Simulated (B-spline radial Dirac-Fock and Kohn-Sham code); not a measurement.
# Anomalous scattering factors of Am, 5.848 keV to 68.84 keV

The computed values come from a radial finite-basis atomic code: the dispersion relation over Dirac-Hartree-Slater subshell photoionisation cross sections, with the Kissel-Pratt high-energy constant (isolated atom, no bound-bound lines or fine structure). The forward scattering factor is f₀ + f′ + i f″.

Input of the calculation (task.json; shells as n, l, electrons):

```json
{"items": [{
  "Z": 95,
  "q": 0,
  "cfg": [[1, 0, 2], [2, 0, 2], [2, 1, 6], [3, 0, 2], [3, 1, 6], [3, 2, 10], [4, 0, 2], [4, 1, 6], [4, 2, 10], [4, 3, 14], [5, 0, 2], [5, 1, 6], [5, 2, 10], [5, 3, 7], [6, 0, 2], [6, 1, 6], [7, 0, 2]],
  "A": 243,
  "rrms": 5.9048,
  "do": "dispersion",
  "hv": [1000.0, 1202.0, 1253.6, 1486.9, 2000.0, 2073.0, 2237.0, 2371.0, 2984.4, 4000.0, 4510.9, 4641.0, 5125.0, 5414.7, 5848.0, 6000.0, 6403.9, 6588.0, 6930.3, 6937.0, 8047.8, 9251.7, 9716.0, 11540.0, 12000.0, 12210.0, 12330.0, 15000.0, 17479.3, 21120.0, 22162.9, 23300.0, 23600.0, 24209.8, 29280.0, 30000.0, 36220.0, 39310.0, 40000.0, 40490.0, 50610.0, 57910.0, 58250.0, 68840.0],
  "edges": {"K": 124982.0, "L1": 23808.0, "L2": 22952.0, "L3": 18510.0, "M1": 6133.0, "M2": 5739.0, "M3": 4698.0, "M4": 4096.0, "M5": 3890.0, "N1": 1620.0, "N2": 1438.0, "N3": 1165.0, "N4": 880.0, "N5": 829.0, "N6": 461.0, "N7": 446.0, "O1": 365.0, "O2": 298.0, "O3": 219.0, "O4": 116.0, "O5": 106.0}
}]}
```

Run with: `python xray2_run.py task.json out`

Edges near this range: L1 23808.0 eV, L2 22952.0 eV, L3 18510.0 eV, M1 6133.0 eV, M2 5739.0 eV, M3 4698.0 eV, M4 4096.0 eV.

```csv
hν (eV),λ (Å),f′ (e),f″ (e)
5848,2.120,-10.308,23.552
6000,2.066,-9.588,22.684
6403.9,1.936,-7.810,21.527
6588,1.882,-7.156,20.664
6930.3,1.789,-6.269,19.198
6937,1.787,-6.255,19.171
8047.8,1.541,-4.774,15.406
9251.7,1.340,-4.217,12.509
9716,1.276,-4.144,11.616
11540,1.074,-4.266,8.924
12000,1.033,-4.364,8.400
12210,1.015,-4.416,8.177
12330,1.006,-4.447,8.053
15000,0.8266,-5.473,5.931
17479.3,0.7093,-7.660,4.662
21120,0.5870,?,?
22162.9,0.5594,-6.490,7.389
23300,0.5321,-7.126,9.628
23600,0.5254,-6.818,9.433
24209.8,0.5121,-5.661,10.469
29280,0.4234,-2.250,7.834
30000,0.4133,-2.075,7.545
36220,0.3423,-1.322,5.611
39310,0.3154,-1.196,4.924
40000,0.3100,-1.179,4.789
40490,0.3062,-1.169,4.696
50610,0.2450,-1.169,3.270
57910,0.2141,-1.275,2.620
58250,0.2128,-1.281,2.595
68840,0.1801,-1.474,1.966
```

Task: What are f′ and f″ at 21120 eV?

Result: f′ = -6.203 and f″ = 8.020 electrons. By the optical theorem f″ corresponds to a photoabsorption cross section 2 rₑ λ f″ = 26500 b.
